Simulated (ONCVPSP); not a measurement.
# Plane-wave convergence, ONCV potential for platinum (Pt)

- Element: Pt
- Generator: ONCVPSP 4.0.1
- Type: optimised norm-conserving Vanderbilt (ONCV)
- Functional: BLYP
- Relativity: scalar-relativistic
- Frozen core: [Kr] 4d10 4f14
- Valence charge: 18
- Reference configuration: 5s2 5p6 5d9 6s0.75 6p0.25
- Partial waves: 5s+6s: rc 1.60 bohr, ncon 4, nbas 9, qcut 5.8 1/bohr, 3 projectors, debl 0.4 Ha; 5p+6p: rc 1.85 bohr, ncon 4, nbas 9, qcut 9 1/bohr, 2 projectors; 5d: rc 1.35 bohr, ncon 3, nbas 6, qcut 7 1/bohr, local
- Local potential: the d channel
- Core correction: Teter function, fcfact 2.25, rcfact 1.75

For each optimised wave give the share of its norm inside rc, the residual kinetic energy above qcut (Ha) and the cutoffs (Ha) for errors of 10, 1, 0.1 and 0.01 mHa per electron.

```csv
wave,norm inside rc,residual KE,10 mHa,1 mHa,0.1 mHa,0.01 mHa
5s,0.967,3.8e-04,6.3,14.4,59.0,96.4
6s,0.072,4.5e-04,5.5,14.8,36.9,110.6
s projector 3,0.031,2.2e-04,4.8,12.9,19.7,68.8
5p,0.958,4.8e-09,11.4,14.3,21.7,28.7
6p,0.023,3.5e-09,7.0,10.6,14.2,26.3
5d,0.380,2.4e-05,14.7,18.9,22.3,44.1
```

The occupied waves need 19 Ha and 59 Ha for 1 and 0.1 mHa. 1 of 4 tests not solved or not reliable.

Cost: the ONCVPSP run behind this took 4.2 s of wall time on one thread (processor not recorded).
